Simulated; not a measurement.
What each rung costs, and what it gives

Saddle point of C2H11NSSi, singlet (C₂H₉NSi (CN(C)[SiH3]) + H₂S → SiH₄S ([SiH3][SH]) + C₂H₇N (CNC); bonds formed: Si1–S9, N2–H8; bonds broken: Si1–N2, H8–S9), PBE0-D4/def2-TZVP structure:

```
16
angstrom
Si -1.2933 0.8641 -0.2167
N 0.1652 -0.2060 0.1322
C 0.1815 -0.7422 1.4950
C 0.4112 -1.2168 -0.8975
H -1.2870 1.3448 -1.6081
H -1.5284 1.8177 0.8796
H -2.3635 -0.1856 -0.1226
H 0.9080 0.6529 0.0421
S 1.2689 2.4294 -0.2180
H 0.1501 0.0875 2.2026
H -0.6755 -1.3977 1.6671
H 1.1033 -1.3047 1.6548
H -0.4140 -1.9304 -0.9488
H 0.5200 -0.7215 -1.8634
H 1.3356 -1.7514 -0.6715
H 1.5182 2.2600 -1.5268
```

Barriers are electronic and count from the start structure reached by relaxing down the imaginary mode.

Computed with an electronic-structure code (basis: as named in each row); correlated methods freeze the cores. B3LYP uses VWN-RPA correlation. Extrapolation: Hartree–Fock as exp(−7.88 √X), correlation as X^−2.97.

Times are rough, for one single point on 8 threads of a shared host (Intel Xeon).

The estimate by CCSD(T) at an estimated basis limit (MP2 extrapolated from triple and quadruple zeta, plus CCSD(T) − MP2 in triple zeta) is 60.6 kJ/mol.

```json
{"method": "HF", "basis": "STO-3G", "time (s)": "2", "barrier (kJ/mol)": "227.5", "method less estimate": "166.9"}
{"method": "PBE-D4", "basis": "STO-3G", "time (s)": "2", "barrier (kJ/mol)": "122.1", "method less estimate": "61.5"}
{"method": "SPW92", "basis": "def2-SVP", "time (s)": "3", "barrier (kJ/mol)": "27.5", "method less estimate": "-33.1"}
{"method": "PBE-D4", "basis": "def2-SVP", "time (s)": "3", "barrier (kJ/mol)": "47.0", "method less estimate": "-13.6"}
{"method": "SPW92", "basis": "def2-TZVPP", "time (s)": "3", "barrier (kJ/mol)": "29.3", "method less estimate": "-31.3"}
{"method": "B3LYP-D4", "basis": "6-31G", "time (s)": "3", "barrier (kJ/mol)": "12.5", "method less estimate": "-48.1"}
{"method": "PBE-D4", "basis": "def2-TZVPP", "time (s)": "4", "barrier (kJ/mol)": "47.0", "method less estimate": "-13.6"}
{"method": "PBE0-D4", "basis": "def2-SVP", "time (s)": "4", "barrier (kJ/mol)": "53.6", "method less estimate": "-6.9"}
{"method": "BLYP-D4", "basis": "def2-TZVPP", "time (s)": "6", "barrier (kJ/mol)": "59.3", "method less estimate": "-1.3"}
{"method": "r2SCAN-D4", "basis": "def2-TZVPP", "time (s)": "8", "barrier (kJ/mol)": "52.7", "method less estimate": "-7.9"}
{"method": "B3LYP-D4", "basis": "def2-TZVPP", "time (s)": "8", "barrier (kJ/mol)": "63.8", "method less estimate": "3.2"}
{"method": "BHLYP-D4", "basis": "def2-TZVPP", "time (s)": "8", "barrier (kJ/mol)": "71.2", "method less estimate": "10.6"}
{"method": "PBE0-D4", "basis": "def2-TZVPP", "time (s)": "10", "barrier (kJ/mol)": "53.2", "method less estimate": "-7.4"}
{"method": "wB97M-V", "basis": "def2-SVP", "time (s)": "11", "barrier (kJ/mol)": "63.9", "method less estimate": "3.3"}
{"method": "r2SCAN0-D4", "basis": "def2-TZVPP", "time (s)": "11", "barrier (kJ/mol)": "56.6", "method less estimate": "-3.9"}
{"method": "CAM-B3LYP-D4", "basis": "def2-TZVPP", "time (s)": "11", "barrier (kJ/mol)": "68.7", "method less estimate": "8.1"}
{"method": "B97M-V", "basis": "def2-TZVPP", "time (s)": "15", "barrier (kJ/mol)": "71.0", "method less estimate": "10.5"}
{"method": "wB97X-V", "basis": "def2-TZVPP", "time (s)": "18", "barrier (kJ/mol)": "66.8", "method less estimate": "6.2"}
{"method": "CCSD(T)", "basis": "def2-SVP", "time (s)": "19", "barrier (kJ/mol)": "87.3", "method less estimate": "26.7"}
{"method": "wB97M-V", "basis": "def2-TZVPP", "time (s)": "19", "barrier (kJ/mol)": "63.0", "method less estimate": "2.5"}
{"method": "B2PLYP", "basis": "def2-TZVPP", "time (s)": "19", "barrier (kJ/mol)": "68.1", "method less estimate": "7.6"}
{"method": "PBE-QIDH", "basis": "def2-TZVPP", "time (s)": "21", "barrier (kJ/mol)": "59.0", "method less estimate": "-1.6"}
{"method": "RPA on PBE", "basis": "def2-TZVPP", "time (s)": "21", "barrier (kJ/mol)": "72.8", "method less estimate": "12.3"}
{"method": "MP2", "basis": "def2-QZVPP", "time (s)": "80", "barrier (kJ/mol)": "57.0", "method less estimate": "-3.6"}
{"method": "CCSD(T)", "basis": "def2-TZVPP", "time (s)": "410", "barrier (kJ/mol)": "67.7", "method less estimate": "7.1"}
```

All methods are single points on the PBE0-D4 structures.

No T1 diagnostic of these runs exceeds 0.011.

Labels in which every atom is bracketed show which atoms are joined, not bond orders.
